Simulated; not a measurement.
Relaxation of CH5Cl2NOSi (11 atoms, charge 0, multiplicity 1), to a largest force component of 0.03 eV/Å in at most 50 steps.

Method: UKS BLYP-D4/def2-SVP.

```xyz
11
Properties=species:S:1:pos:R:3:forces:R:3
Si -0.085 1.263 0.545 0.27 -0.17 -0.07
O 2.429 -0.370 -0.063 -0.04 0.24 0.20
N -0.658 0.126 -0.427 -0.02 0.02 -0.02
C -1.505 -1.044 -0.308 0.03 -0.02 -0.01
H 1.559 -0.559 -0.471 -0.22 -0.09 -0.14
Cl -0.194 1.560 2.595 0.00 -0.02 0.01
Cl 0.930 2.842 -0.301 -0.01 0.00 0.00
H 2.783 0.321 -0.659 0.01 0.00 -0.01
H -2.554 -0.801 -0.591 -0.01 0.01 0.00
H -1.165 -1.827 -1.022 -0.01 0.01 0.03
H -1.538 -1.510 0.703 0.00 0.03 0.00
```

**Question.** Where does it end, and by what steps?

**Answer.** It converged. After 33 steps the energy has fallen by 3.052 eV; H5 moved furthest, 1.43 Å. Parted: O2–H5 (0.98 → 2.80 Å). Joined: Si1–O2 (3.06 → 1.66 Å), N3–H5 (2.32 → 1.02 Å).

| step | energy less start (eV) | largest force component (eV/Å) | accepted |
| --- | --- | --- | --- |
| 0 | 0.0000 | 0.267 | yes |
| 2 | -0.1840 | 0.726 | yes |
| 4 | -0.3280 | 0.582 | yes |
| 6 | -0.4197 | 0.251 | yes |
| 8 | -0.4549 | 0.240 | yes |
| 10 | -0.4749 | 0.346 | yes |
| 12 | -0.4920 | 0.221 | yes |
| 14 | -0.6042 | 1.100 | yes |
| 16 | -1.7129 | 2.171 | yes |
| 18 | -2.3358 | 5.764 | no |
| 20 | -2.6790 | 0.570 | yes |
| 22 | -2.9138 | 0.434 | yes |
| 24 | -2.9710 | 0.409 | yes |
| 26 | -3.0355 | 0.326 | yes |
| 28 | -3.0468 | 0.093 | yes |
| 30 | -3.0506 | 0.199 | yes |
| 32 | -3.0517 | 0.033 | yes |
| 33 | -3.0520 | 0.011 | yes |

```xyz
11
Properties=species:S:1:pos:R:3
Si 0.749 0.742 0.298
O 2.381 0.453 0.147
N -0.046 -0.608 -0.383
C -1.444 -1.004 -0.205
H 0.422 -1.035 -1.187
Cl 0.125 0.944 2.277
Cl 0.353 2.600 -0.608
H 2.935 1.253 0.081
H -2.118 -0.612 -1.001
H -1.543 -2.109 -0.185
H -1.814 -0.624 0.767
```

Whether the end is a true minimum wasn't checked by a vibrational analysis.

Time of the run: 2.5 min on 4 threads of Arm Neoverse N1, on a shared host, peak memory 0.22 GiB.
